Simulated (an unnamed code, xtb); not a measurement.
One start relaxed at several levels (xtb for GFN2-xTB, else the unnamed code in def2-TZVP; the unnamed code runs restricted): Ga(Me)2(NH2) (intended: SMILES [CH3][Ga]([CH3])[NH2]), flat 2D drawing taken as the geometry.

```xyz
12

Ga     0.1618    -0.0294    -0.0446
C     -0.8610     1.3918    -0.9364
H     -1.4298     2.1822    -1.4324
H      0.0083     1.6305    -1.5528
H     -1.7304     1.1530    -0.3199
C     -0.6813    -1.1121     1.3619
H     -1.1502    -1.7141     2.1440
H      0.2459    -1.6770     1.4830
H     -1.6090    -0.5470     1.2408
N      2.0279    -0.3680    -0.5592
H      2.5549    -1.1004    -0.0996
H      2.4628     0.1905    -1.2847
```
Charge 0, spin multiplicity 1.

The start has about C2v symmetry, which a relaxation tends to keep; saddle points are then followed down their imaginary modes, and whether a run stops on one can hang on numerical noise. Bonds are judged by distance (1.2 times the sum of covalent radii, 1.32 for bridging hydrogen, 1.5 where pieces are held stiffly; atoms across a flat four-ring of two O, N, S or halogen bridges, and doubly bridged s-block atoms, are not joined).

| level | first stationary point | lowering from it (kcal/mol) | final structure | point group | C–Ga bonds (Å) | Ga–N bonds (Å) | C–H bonds (Å) | lowest mode (cm⁻¹) | rough cost (core-s, shared machine) |
|---|---|---|---|---|---|---|---|---|---|
| GFN2-xTB | very flat minimum (lowest mode 1i cm⁻¹; its symmetry is not resolved) | 0.0 | same bonds | C2 | 2.033 | 1.826 | 1.092 to 1.093 | 1i | - |
| PBE | minimum | 0.0 | same bonds | C2v | 1.981 | 1.840 | 1.098 to 1.100 | 52 | 400 |
| PBE0 | saddle of order 6, 1735i, 1465i, 524i, 473i cm⁻¹ | 153.9 | same bonds | C2v | ___ | ___ | ___ | 44 | 1000 |

Q: Estimate the withheld PBE0 entries.

A: 
- PBE0, C–Ga bonds (Å): 1.968
- PBE0, Ga–N bonds (Å): 1.825
- PBE0, C–H bonds (Å): 1.091 to 1.093

GFN2-xTB, PBE: The run left the plane of its flat start without a push: numerical noise or an electronic solution of lower symmetry broke it.
PBE0: The run stayed in the plane, so both methyl groups are still flat at the saddle; the large drop comes as their carbons become tetrahedral.
